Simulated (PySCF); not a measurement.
PySCF input (TPSS/def2-TZVPD):

```python
from pyscf import gto, scf, dft

mol = gto.M(
    atom='''
    Sn    0.00977870   -0.00779143    0.36180530
    F     0.71090659    1.33897926   -0.99659424
    F    -0.76523270   -1.29569354   -1.01343518
    ''',
    basis='def2-tzvpd',
    ecp='def2-tzvp',
    charge=-1,
    spin=1,
    verbose=4,
)

mf = dft.UKS(mol, xc='tpss').density_fit(auxbasis='def2-universal-jkfit')
mf.grids.level = 3
mf.conv_tol = 1e-9
mf.max_cycle = 100
mf.max_memory = 1500
mf.kernel()
if not mf.converged:
    mf = mf.newton()
    mf.kernel(mf.make_rdm1())
for _ in range(2):
    mo, _, stable, _ = mf.stability(return_status=True)
    if stable:
        break
    mf.kernel(mf.make_rdm1(mo, mf.mo_occ))
mf.analyze()
```

Output:

```
ECP def2-tzvp not found for  F
PySCF version 2.14.0

[INPUT] verbose = 4
[INPUT] num. atoms = 3
[INPUT] num. electrons = 41
[INPUT] charge = -1
[INPUT] spin (= nelec alpha-beta = 2S) = 1
[INPUT] symmetry False subgroup None
[INPUT] Mole.unit = angstrom
[INPUT] Symbol           X                Y                Z      unit          X                Y                Z       unit  Magmom
[INPUT]  1 Sn     0.009778700000  -0.007791430000   0.361805300000 AA    0.018479064854  -0.014723668819   0.683712927416 Bohr   0.0
[INPUT]  2 F      0.710906590000   1.338979260000  -0.996594240000 AA    1.343418755248   2.530304087873  -1.883290170919 Bohr   0.0
[INPUT]  3 F     -0.765232700000  -1.295693540000  -1.013435180000 AA   -1.446080224561  -2.448505931968  -1.915114935199 Bohr   0.0

nuclear repulsion = 117.051279183839
number of shells = 46
number of NR pGTOs = 207
number of NR cGTOs = 136
basis = def2-tzvpd
ecp = def2-tzvp

******** <class 'pyscf.df.df_jk.DFUKS'> ********
method = DFUKS
initial guess = minao
damping factor = 0
level_shift factor = 0
DIIS = <class 'pyscf.scf.diis.CDIIS'>
diis_start_cycle = 1
diis_space = 8
diis_damp = 0
SCF conv_tol = 1e-09
SCF conv_tol_grad = None
SCF max_cycles = 100
direct_scf = False
number electrons alpha = 21  beta = 20
XC library pyscf.dft.libxc version 7.1.2
    S. Lehtola, C. Steigemann, M. J. T. Oliveira, and M. A. L. Marques,  SoftwareX 7, 1–5 (2018)
XC functionals = tpss
    J. Tao, J. P. Perdew, V. N. Staroverov, and G. E. Scuseria,  Phys. Rev. Lett. 91, 146401 (2003)
    J. P. Perdew, J. Tao, V. N. Staroverov, and G. E. Scuseria,  J. Chem. Phys. 120, 6898 (2004)
    J. Tao, J. P. Perdew, V. N. Staroverov, and G. E. Scuseria,  Phys. Rev. Lett. 91, 146401 (2003)
    J. P. Perdew, J. Tao, V. N. Staroverov, and G. E. Scuseria,  J. Chem. Phys. 120, 6898 (2004)
radial grids:
    Treutler-Ahlrichs [JCP 102, 346 (1995); DOI:10.1063/1.469408] (M4) radial grids

becke partition: Becke, JCP 88, 2547 (1988); DOI:10.1063/1.454033
pruning grids: <function nwchem_prune>
grids dens level: 3
symmetrized grids: False
atomic radii adjust function: <function treutler_atomic_radii_adjust>
small_rho_cutoff = 0
Set gradient conv threshold to 3.16228e-05
tot grids = 50488
init E= -377.308242616365
  alpha nocc = 21  HOMO = -0.627771142655433  LUMO = -0.54957058503203
  beta  nocc = 20  HOMO = -0.755240006573588  LUMO = -0.62777114265543

WARN: HOMO -0.627771142655433 >= LUMO -0.62777114265543

[...]
  beta  nocc = 20  HOMO = -0.0627383604897531  LUMO = 0.0957389287649946
  HOMO = 0.0555859265673  LUMO = 0.095738928765  gap/eV = 1.09262
Extra cycle  E= -414.136678660246  delta_E= 1.72e-09  |g|= 7.76e-05  |ddm|= 5.62e-05
converged SCF energy = -414.136678660246  <S^2> = 0.75329539  2S+1 = 2.0032927
uhf_internal: lowest eigs of H = [0.51385169 0.51720199 0.5235619 ]
<class 'pyscf.df.df_jk.DFUKS'> wavefunction is stable in the internal stability analysis
**** SCF Summaries ****
Total Energy =                        -414.136678660246048
Nuclear Repulsion Energy =             117.051279183839057
One-electron Energy =                 -898.730202143228325
Two-electron Energy =                  367.542244299143306
Two-electron Coulomb Energy =          406.669418450575051
DFT Exchange-Correlation Energy =      -39.127174151431745
HOMO-LUMO gap [eV] =                     1.092618842664536
**** MO energy ****
                             alpha | beta                alpha | beta
MO #1   energy= -24.1497140089093  | -24.1486092461113  occ= 1 | 1
MO #2   energy= -24.149670323701   | -24.1485657764609  occ= 1 | 1
MO #3   energy= -4.71964865552651  | -4.71861543804415  occ= 1 | 1
MO #4   energy= -3.09223278085032  | -3.09201225562242  occ= 1 | 1
MO #5   energy= -3.090388365463    | -3.09019596021468  occ= 1 | 1
MO #6   energy= -3.09034470128113  | -3.08766050342524  occ= 1 | 1
MO #7   energy= -0.836747107048796 | -0.835024664217709 occ= 1 | 1
MO #8   energy= -0.833882098941093 | -0.831980155145223 occ= 1 | 1
MO #9   energy= -0.734112394489433 | -0.733499580248607 occ= 1 | 1
MO #10  energy= -0.733808270990417 | -0.730638655336916 occ= 1 | 1
MO #11  energy= -0.732462103932358 | -0.72892773460413  occ= 1 | 1
MO #12  energy= -0.728559013931083 | -0.723587035259392 occ= 1 | 1
MO #13  energy= -0.720575494863672 | -0.720091579821867 occ= 1 | 1
MO #14  energy= -0.235902652432291 | -0.225259367220083 occ= 1 | 1
MO #15  energy= -0.149281709052805 | -0.148404014121743 occ= 1 | 1
MO #16  energy= -0.127071872786559 | -0.124842881613998 occ= 1 | 1
MO #17  energy= -0.126300669792148 | -0.120342318112584 occ= 1 | 1
MO #18  energy= -0.114632388078741 | -0.109646976279371 occ= 1 | 1
MO #19  energy= -0.107964381227582 | -0.107444357697412 occ= 1 | 1
MO #20  energy= -0.0747700302931129 | -0.0627383604897531 occ= 1 | 1
MO #21  energy= 0.0555859265672574 | 0.0957389287649946 occ= 1 | 0
MO #22  energy= 0.123067658455152  | 0.130571852511363  occ= 0 | 0
MO #23  energy= 0.132157379233577  | 0.140450681222258  occ= 0 | 0
MO #24  energy= 0.141120292541787  | 0.146874904508696  occ= 0 | 0
MO #25  energy= 0.190458714028594  | 0.195870960358267  occ= 0 | 0
MO #26  energy= 0.199354064756172  | 0.200344629312651  occ= 0 | 0
MO #27  energy= 0.19938682817166   | 0.210210260682596  occ= 0 | 0
MO #28  energy= 0.199700247577505  | 0.211481372360713  occ= 0 | 0
MO #29  energy= 0.214396523900203  | 0.217803763330199  occ= 0 | 0
MO #30  energy= 0.236817615987599  | 0.244075923096266  occ= 0 | 0
MO #31  energy= 0.240833818780512  | 0.249456798122235  occ= 0 | 0
MO #32  energy= 0.243107079196168  | 0.25405346679376   occ= 0 | 0
MO #33  energy= 0.301687707469141  | 0.302474998152199  occ= 0 | 0
MO #34  energy= 0.302341322556211  | 0.302812880298238  occ= 0 | 0
MO #35  energy= 0.307639551557076  | 0.309185481461239  occ= 0 | 0
MO #36  energy= 0.309770961107987  | 0.312302509905965  occ= 0 | 0
MO #37  energy= 0.331902548943644  | 0.335481708130993  occ= 0 | 0
MO #38  energy= 0.333160338282574  | 0.337249477195184  occ= 0 | 0
MO #39  energy= 0.420343087158311  | 0.422774604938699  occ= 0 | 0
MO #40  energy= 0.434161788570386  | 0.459620471884591  occ= 0 | 0
MO #41  energy= 0.434235942271262  | 0.461550517663593  occ= 0 | 0
MO #42  energy= 0.442998277782663  | 0.466313681644117  occ= 0 | 0
MO #43  energy= 0.465195720562455  | 0.46954418551574   occ= 0 | 0
MO #44  energy= 0.465508494516889  | 0.476055488600789  occ= 0 | 0
MO #45  energy= 0.537017658101611  | 0.544320356149804  occ= 0 | 0
MO #46  energy= 0.539034594100247  | 0.545084578580022  occ= 0 | 0
MO #47  energy= 0.604715668669812  | 0.608289803530088  occ= 0 | 0
MO #48  energy= 0.643983252266782  | 0.647879106565789  occ= 0 | 0
MO #49  energy= 0.689147155581441  | 0.690675980876836  occ= 0 | 0
MO #50  energy= 0.743050438000124  | 0.743676002502763  occ= 0 | 0
MO #51  energy= 0.754319757726289  | 0.764289804651869  occ= 0 | 0
MO #52  energy= 0.763646468497859  | 0.76572660675036   occ= 0 | 0
MO #53  energy= 0.766886393945719  | 0.771793283664177  occ= 0 | 0
MO #54  energy= 0.778056164988175  | 0.779770177827875  occ= 0 | 0
MO #55  energy= 0.810188472861512  | 0.811092816437473  occ= 0 | 0
MO #56  energy= 0.838391099906623  | 0.839187623674988  occ= 0 | 0
MO #57  energy= 0.862823672290878  | 0.87814212889641   occ= 0 | 0
MO #58  energy= 0.90037063450508   | 0.905396070029032  occ= 0 | 0
MO #59  energy= 0.909260085620995  | 0.911058740679013  occ= 0 | 0
MO #60  energy= 0.914462971792277  | 0.928501857715165  occ= 0 | 0
MO #61  energy= 0.932009924854555  | 0.943174882536053  occ= 0 | 0
MO #62  energy= 0.953850711389171  | 0.968682106744344  occ= 0 | 0
MO #63  energy= 0.961483148451932  | 0.969440568939986  occ= 0 | 0
MO #64  energy= 1.01529306805002   | 1.02835804140973   occ= 0 | 0
MO #65  energy= 1.15505854075564   | 1.1607165372299    occ= 0 | 0
MO #66  energy= 1.15794618396095   | 1.16292109104657   occ= 0 | 0
MO #67  energy= 1.19388600250114   | 1.19605935357532   occ= 0 | 0
MO #68  energy= 1.22414280385454   | 1.23640104996715   occ= 0 | 0
MO #69  energy= 1.2315691511987    | 1.23785295502883   occ= 0 | 0
MO #70  energy= 1.23412680834814   | 1.24260356373734   occ= 0 | 0
MO #71  energy= 1.26479997660282   | 1.26802114949039   occ= 0 | 0
MO #72  energy= 1.27153576933723   | 1.2714119860623    occ= 0 | 0
MO #73  energy= 1.30813233674937   | 1.31167013441917   occ= 0 | 0
MO #74  energy= 1.30834806101607   | 1.31323506893183   occ= 0 | 0
MO #75  energy= 1.36358334273613   | 1.37498505991864   occ= 0 | 0
MO #76  energy= 1.36589544247433   | 1.37717928960738   occ= 0 | 0
MO #77  energy= 1.3792864464577    | 1.38122626582066   occ= 0 | 0
MO #78  energy= 1.56521393930068   | 1.57063292100209   occ= 0 | 0
MO #79  energy= 1.73209451758051   | 1.73302442735267   occ= 0 | 0
MO #80  energy= 2.40523389584669   | 2.40686259032483   occ= 0 | 0
MO #81  energy= 2.4186360098089    | 2.41948761122448   occ= 0 | 0
MO #82  energy= 2.42576515919016   | 2.42705397307626   occ= 0 | 0
MO #83  energy= 2.44675756800905   | 2.448700559532     occ= 0 | 0
MO #84  energy= 2.45106186680164   | 2.45318728292207   occ= 0 | 0
MO #85  energy= 2.45728210921761   | 2.45887297325853   occ= 0 | 0
MO #86  energy= 2.46338521446495   | 2.46393750655172   occ= 0 | 0
MO #87  energy= 2.473760329494     | 2.47753261664313   occ= 0 | 0
MO #88  energy= 2.49413676740931   | 2.49533529526309   occ= 0 | 0
MO #89  energy= 2.52299954823633   | 2.52681519135095   occ= 0 | 0
MO #90  energy= 2.53865794999249   | 2.54294183438664   occ= 0 | 0
MO #91  energy= 2.55528223533906   | 2.56088496572707   occ= 0 | 0
MO #92  energy= 2.5958882341397    | 2.59798588077732   occ= 0 | 0
MO #93  energy= 2.62898105029359   | 2.6335629429147    occ= 0 | 0
MO #94  energy= 2.70100033936196   | 2.70161682578987   occ= 0 | 0
MO #95  energy= 2.70599539556177   | 2.70670255976756   occ= 0 | 0
MO #96  energy= 2.81726903734903   | 2.81915461038437   occ= 0 | 0
MO #97  energy= 3.52201407906458   | 3.52617378032944   occ= 0 | 0
MO #98  energy= 3.53836947563576   | 3.53972300343666   occ= 0 | 0
MO #99  energy= 3.53950846428446   | 3.54366095041319   occ= 0 | 0
MO #100 energy= 3.57922094133773   | 3.58013669455684   occ= 0 | 0
MO #101 energy= 3.61621824116435   | 3.62003181458775   occ= 0 | 0
MO #102 energy= 3.76388061735261   | 3.76572885060697   occ= 0 | 0
MO #103 energy= 3.86136954480919   | 3.86325146776534   occ= 0 | 0
MO #104 energy= 4.30279376531024   | 4.30483373999922   occ= 0 | 0
```
